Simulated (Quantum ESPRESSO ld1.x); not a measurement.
Problem. The mean radii <r> (bohr) of the occupied orbitals of an atom or ion are listed with their occupations. All-electron calculation, scalar-relativistic Kohn-Sham, LDA (Slater exchange, VWN5 correlation), spin-polarised, spherical densities, point nucleus. Program: ld1.x of Quantum ESPRESSO 7.5.

| orbital | occ. | <r> |
|---|---|---|
| 1s | 2 | 0.01321 |
| 2s | 2 | 0.05539 |
| 2p | 6 | 0.05194 |
| 3s | 2 | 0.1413 |
| 3p | 6 | 0.1452 |
| 3d | 10 | 0.1316 |
| 4s | 2 | 0.2818 |
| 4p | 6 | 0.2954 |

Name the element and its charge. Open shells, if any, are filled with parallel spins first.

Solution. Z = 94, plutonium, charge +58: Pu58+ in [Kr]. The 1s radius gives Z: for a bare nucleus <r> = (2 gamma + 1)/(2Z) with gamma = sqrt(1 - (Z/c)^2), 0.01306 bohr for Z = 94, and screening makes it slightly larger (0.01321 here). The occupations add up to 36, and the charge is Z minus that.

Run time: the calculation behind this took 0.77 s (wall time) on one thread (processor not recorded).
